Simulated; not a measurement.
Reactions of BH$_{4}$NSSi, SMILES `SB1N[SiH2]1`.

Calculated with an electronic-structure code (gas phase, PBE0-D4/def2-TZVP geometries, no zero-point term in ΔE). CCSD(T)/CBS is the MP2 limit (def2-TZVPP, def2-QZVPP) plus CCSD(T) − MP2 in def2-TZVPP, frozen cores. This one scheme is used for every species. DFT in def2-TZVPP. def2 core potentials past Kr. For In, Sb, Te outer-core shells are correlated without core-valence functions, which leaves a few kJ/mol of doubt a bond. One conformer a species, not always the lowest.

```tsv
reaction	CCSD(T)/CBS(def2) (eV)
`SB1N[SiH2]1` + `[SbH3]` → `B1N[SiH2]1` + `[SH][SbH2]`	?
`SB1N[SiH2]1` + `NB(F)Cl` → `FB1N[SiH2]1` + `NB(S)Cl`	0.25
`SB1N[SiH2]1` → `S[SiH]1BN1`	?
`SB1N[SiH2]1` + HCl → `ClB1N[SiH2]1` + H₂S	-0.15
`SB1N[SiH2]1` + `C=CC[TeH]` → `[TeH]B1N[SiH2]1` + `C=CCS`	0.29
`SB1N[SiH2]1` + `CBN` → `CB1N[SiH2]1` + `NBS`	-0.06
`SB1N[SiH2]1` + H–F → `FB1N[SiH2]1` + H₂S	?
`SB1N[SiH2]1` + `[SiH3][O][InH2]` → `[SiH3]OB1N[SiH2]1` + `[SH][InH2]`	-0.85
`SB1N[SiH2]1` + `O[SiH3]` → `[SiH3]OB1N[SiH2]1` + H₂S	-0.47
`SB1N[SiH2]1` + H₂ → `B1N[SiH2]1` + H₂S	0.46
```

(1) Fill in the missing values. (Estimate.)

Largest T1 diagnostic: 0.015, for `[SiH3][O][InH2]`.

## Answers

(1) The program gave: `SB1N[SiH2]1` + `[SbH3]` → `B1N[SiH2]1` + `[SH][SbH2]`: +0.18 eV; `SB1N[SiH2]1` → `S[SiH]1BN1`: -0.04 eV; `SB1N[SiH2]1` + H–F → `FB1N[SiH2]1` + H₂S: -0.48 eV.

Wall times of runs on species here (2 to 11 atoms): PBE0-D4/def2-TZVPP single point (23 runs), 0.05 to 6 s each; PBE0-D4/def2-TZVP vibrational analysis (22 runs), 0.15 s to 3.2 min each. They ran on 2 to 4 threads of various AMD EPYC, Arm Neoverse and Intel Xeon processors (where recorded). Some hosts were shared, and the program was a development build.
